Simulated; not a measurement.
Problem. Coulomb parameter of the 5f shell of neutral nobelium in the model configuration [Rn] 5f12 7s2 7p2, as a second difference U = [E(n + 0.5) + E(n - 0.5) - 2 E(n)] / (0.5)^2 with all orbitals relaxed. "Bare": the charge of the atom changes with n. "Screened": the 7p shell takes up the change at fixed total charge, which measures U(5f,5f) + U(7p,7p) - 2 U(5f,7p). Method: scalar-relativistic Kohn-Sham, r2SCAN, spin-unpolarised, spherical densities, finite nucleus; meta-GGA in the generalised Kohn-Sham scheme; Fermi nuclear charge, rms radius 5.9 fm (estimated from 0.836 A^(1/3) + 0.57 fm); computed with a radial shooting solver on a logarithmic mesh with Libxc functionals. Estimate both.

Solution. U(bare) = 13.523 eV, U(screened by 7p) = 7.455 eV, against the Slater integral F0(5f,5f) = 25.258 eV with frozen orbitals. The step up makes a negative ion, whose loosely bound charge lowers the bare value.

Timing: 5 timed runs behind this took 0.17 to 0.18 s of wall time each (median 0.17 s), on one thread (processor not recorded).
